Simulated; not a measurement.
Dispersion coefficients C6 (hartree bohr^6) between ground-configuration atoms and ions, from the Casimir-Polder integral (3/pi) of alpha_A(iw) alpha_B(iw). All-electron calculation, non-relativistic Kohn-Sham, LDA (Slater exchange, Perdew-Wang correlation), spin-polarised, spherical densities, point nucleus; open shells are filled with parallel spins first (spin-orbit coupling, left out, can overturn this in heavy ions). Program: a radial shooting solver on a logarithmic mesh with Libxc functionals. Response by self-consistent Sternheimer equations with the Hartree and adiabatic LDA kernel. For heavy and open-shell atoms this level of theory can miss by tens of per cent.

C6     Sb+     Tl     Sg    Lr+    Fr     Ni    Re+    Md
Sb+  214.2
Tl   419.4  902.2
Sg   558.6   1228   1680
Lr+  455.9   1002   1371   1119
Fr   974.4   2444   3448   2789  9033
Ni   270.0  574.1  778.9  636.2  1504  366.9
Re+  252.1  512.7  689.2  562.7  1275  328.1  301.6
Md   737.1   1735   2410   1963  5448   1088  937.5  3620

Static polarisabilities (bohr^3): Sb+ ([Kr] 4d10 5s2 5p2) 25.86, Tl ([Hg] 6p1) 79.65, Sg ([Rn] 5f14 6d4 7s2) 117.2, Lr+ ([Rn] 5f14 7s2) 92.57, Fr ([Rn] 7s1) 479.1, Ni ([Ar] 3d8 4s2) 46.26, Re+ ([Xe] 4f14 5d5 6s1) 37.19, Md ([Rn] 5f13 7s2) 211.9. The combination rule 2 Ca Cb / ((alpha_b/alpha_a) Ca + (alpha_a/alpha_b) Cb) gives 1228 for Tl-Sg, against 1228 from the integral.

Cost: 8 timed runs behind this needed 0.65 to 2.2 s of wall time each (median 1.8 s), on one thread (processor not recorded).
